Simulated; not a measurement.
Computed with an electronic-structure code on PBE0-D4/def2-TZVP structures; ΔE is electronic, products minus reactants. CBS: MP2 limit from def2 TZ/QZ plus the TZ coupled-cluster correction, frozen cores. Functionals use def2-TZVPP. B3LYP here is the variant with VWN-RPA as its local correlation; programs differ in this. For Ge, Se outer-core shells are correlated without core-valence functions, which leaves a few kJ/mol of doubt a bond. Scalar relativity is left out up to krypton. One conformer a species, not always the lowest.

Reaction (redistribution): `O=C[SeH]` + `[GeH3][NH][GeH3]` → `O=C[Se][GeH3]` + `[NH2][GeH3]`

| level | ΔE (kcal/mol) | difference from CCSD(T)/CBS |
| --- | --- | --- |
| PBE-D4 | -15.9 | -1.5 |
| PBE0-D4 | -15.7 | -1.3 |
| B3LYP-D4 | -14.7 | -0.3 |
| ωB97X-V | -14.0 | 0.4 |
| ωB97M-V | -14.7 | -0.3 |
| PBE | -15.8 | -1.4 |
| r2SCAN | -15.3 | -0.9 |
| PBE0 | -15.6 | -1.2 |
| B3LYP | -14.5 | -0.1 |
| SCS-MP2/def2-TZVPP | -13.1 | 1.3 |
| CCSD/def2-TZVPP | -13.1 | 1.3 |
| CCSD(T)/def2-TZVPP | -13.4 | 1.0 |
| HF/def2-QZVPP | -12.6 | 1.8 |
| MP2/def2-QZVPP | -14.6 | -0.2 |
| SCS-MP2/def2-QZVPP | -13.5 | 0.9 |
| CCSD/CBS(def2) | -14.1 | 0.3 |
| CCSD(T)/CBS | -14.4 | 0 |

Largest T1 diagnostic among the species: 0.015.

CCSD(T)/CBS has its own doubt, a few kJ/mol and more with outer-core shells, so smaller differences from it don't rank the levels.

Wall times of runs on species here (5 to 10 atoms): PBE-D4/def2-TZVPP single point (4 runs), 1.2 to 2.8 s each; B97M-V/def2-TZVPP single point (3 runs), 4.7 to 10 s each; MP2/def2-QZVPP single point (4 runs), 9 to 23 s each; PBE0-D4/def2-TZVP vibrational analysis (3 runs), 38 to 94 s each. They ran on 2 to 4 threads of Arm Neoverse N1 or Arm Neoverse V2 (where recorded). Some hosts were shared with other jobs. The program was a development build.
